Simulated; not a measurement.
The numbers below are computed, except where a source is named.
Species: Rn+. Configuration: [Hg] 6p5.

Level of theory: scalar-relativistic Kohn-Sham, PBE, spin-polarised, spherical densities, finite nucleus; open shells are filled with parallel spins first (spin-orbit coupling, left out, can overturn this in heavy ions); Fermi nuclear charge, rms radius 5.6915 fm (a radial shooting solver on a logarithmic mesh with Libxc functionals).

Energy parts (eV):
total: -640745.38
kinetic: 734199.24
electron-nucleus: -1606321.85
Hartree: 242782.81
exchange-correlation: -11405.57

Orbitals (lengths in bohr, moments of r in powers of bohr; <r^-3> diverges for s and p1/2):
1s up: occ. 1; eigenvalue (eV) -98561.36; <r^4> 2.784e-07
1s down: occ. 1; eigenvalue (eV) -98561.34; <r^4> 2.784e-07
2s up: occ. 1; eigenvalue (eV) -17957.40; <r^4> 0.00003936
2s down: occ. 1; eigenvalue (eV) -17957.39; <r^4> 0.00003936
2p up: occ. 3; eigenvalue (eV) -15235.37; <r^-3> 35840; <r^4> 0.00003376
2p down: occ. 3; eigenvalue (eV) -15235.35; <r^-3> 35840; <r^4> 0.00003376
3s up: occ. 1; eigenvalue (eV) -4411.393; <r^4> 0.001400
3s down: occ. 1; eigenvalue (eV) -4411.380; <r^4> 0.001400
3p up: occ. 3; eigenvalue (eV) -3641.258; <r^-3> 8469; <r^4> 0.001599
3p down: occ. 3; eigenvalue (eV) -3641.243; <r^-3> 8469; <r^4> 0.001599
3d up: occ. 5; eigenvalue (eV) -2901.588; <r^-3> 995.1; <r^4> 0.001228
3d down: occ. 5; eigenvalue (eV) -2901.573; <r^-3> 995.1; <r^4> 0.001228
4s up: occ. 1; eigenvalue (eV) -1058.808; <r^4> 0.02956
4s down: occ. 1; eigenvalue (eV) -1058.785; <r^4> 0.02956
4p up: occ. 3; eigenvalue (eV) -806.5281; <r^-3> 2141; <r^4> 0.04011
4p down: occ. 3; eigenvalue (eV) -806.5041; <r^-3> 2141; <r^4> 0.04010
4d up: occ. 5; eigenvalue (eV) -528.8149; <r^-3> 225.4; <r^4> 0.05225
4d down: occ. 5; eigenvalue (eV) -528.7879; <r^-3> 225.4; <r^4> 0.05225
4f up: occ. 7; eigenvalue (eV) -226.1427; <r^-3> 47.98; <r^4> 0.07189
4f down: occ. 7; eigenvalue (eV) -226.1128; <r^-3> 47.99; <r^4> 0.07188
5s up: occ. 1; eigenvalue (eV) -210.8603; <r^4> 0.6205
5s down: occ. 1; eigenvalue (eV) -210.7962; <r^4> 0.6204
5p up: occ. 3; eigenvalue (eV) -137.2204; <r^-3> 445.6; <r^4> 1.056
5p down: occ. 3; eigenvalue (eV) -137.1593; <r^-3> 445.7; <r^4> 1.054
5d up: occ. 5; eigenvalue (eV) -55.6925; <r^-3> 34.48; <r^4> 2.797
5d down: occ. 5; eigenvalue (eV) -55.5697; <r^-3> 34.58; <r^4> 2.764
6s up: occ. 1; eigenvalue (eV) -31.0211; <r^4> 21.24
6s down: occ. 1; eigenvalue (eV) -30.4341; <r^4> 21.13
6p up: occ. 3; eigenvalue (eV) -16.2569; <r^-3> 53.01; <r^4> 59.63
6p down: occ. 2; eigenvalue (eV) -15.5958; <r^-3> 52.95; <r^4> 61.51

The highest occupied level is 6p down at -15.596 eV. Spin moment in Bohr magnetons: 1. The electron density at the nucleus is 4.094e+06 e/bohr^3 (large components only). Summed over all electrons, <r^2> = 64.83 bohr^2, which gives a Langevin (diamagnetic) susceptibility term of -51.3 x 10^-6 cm^3/mol. The spin density at the nucleus is -6.927 e/bohr^3 (1s -0.576, 2s 0.189, 3s 0.204, 4s 0.110, 5s 0.533, 6s -7.387). The density falls to 0.001 e/bohr^3 at r = 4.27 bohr.

The calculation behind this took 0.29 s of wall time on one thread (processor not recorded).
